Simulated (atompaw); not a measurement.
# How hard is this dysprosium PAW (atompaw) potential?

```
Element                 : Dy (Z = 66)
Generator               : atompaw 4.2.0.5
Type                    : PAW
Functional              : LDA (PW92)
Relativity              : scalar-relativistic
Frozen core             : [Kr] 4d10
Valence charge          : 20
Reference configuration : 4f10 5s2 5p6 5d0 6s2 6p0
Partial waves           : 5s (bound); 6s (bound); 5p (bound); 6p (bound, empty); 5d (bound, empty); 5d channel at 0.95 Ry; 4f (bound); 4f channel at 0.15 Ry
Local potential         : troulliermartins scheme with l = 4 at 0 Ry, radius 2.10 bohr
Core correction         : smooth core density matched at 2.70 bohr
Augmentation charge     : sinc compensation charge, radius 2.35 bohr; PAW radius 2.80 bohr; waves and projectors: bloechl
```

The pseudo-atom Hamiltonian at the reference potential is diagonalised in spherical Bessel functions j_l(qr) that vanish at 20 bohr, with q² up to the cutoff. All-electron valence levels (Ry): 5s -3.6065, 6s -0.2864, 5p -1.8727, 6p -0.0888, 5d -0.0981, 4f -0.2443.

How do the lowest levels (Ry) of each channel move with the cutoff, and are there ghosts?

| cutoff (Ry) | s #1 | s #2 | s #3 | p #1 | p #2 | d #1 | f #1 | Σ f·Δε (mRy) |
| --- | --- | --- | --- | --- | --- | --- | --- | --- |
| 8 | -3.1725 | -0.2790 | 0.0045 | -1.1537 | -0.0601 | -0.0239 | 0.0959 | 8599.1 |
| 12 | -3.5315 | -0.2842 | 0.0037 | -1.6041 | -0.0795 | -0.0525 | -0.0738 | 3471.5 |
| 18 | -3.5992 | -0.2860 | 0.0033 | -1.8310 | -0.0871 | -0.0843 | -0.1795 | 913.2 |
| 25 | -3.6003 | -0.2862 | 0.0032 | -1.8702 | -0.0886 | -0.0953 | -0.2221 | 248.8 |
| 35 | -3.6044 | -0.2863 | 0.0032 | -1.8719 | -0.0887 | -0.0981 | -0.2412 | 40.8 |
| 45 | -3.6062 | -0.2864 | 0.0032 | -1.8724 | -0.0887 | -0.0981 | -0.2440 | 5.0 |
| 55 | -3.6065 | -0.2864 | 0.0032 | -1.8726 | -0.0887 | -0.0981 | -0.2443 | 0.5 |
| 70 | -3.6065 | -0.2864 | 0.0032 | -1.8727 | -0.0887 | -0.0981 | -0.2443 | 0.0 |
| 400 | -3.6065 | -0.2864 | 0.0032 | -1.8727 | -0.0887 | -0.0981 | -0.2443 | 0.0 |

Result: no extra level below or beside the all-electron valence levels (s, p, d, f tested); 10 mRy is reached at 45 Ry and 1 mRy at 55 Ry.

The atompaw run behind this needed 50 s of wall time on one thread (processor not recorded).
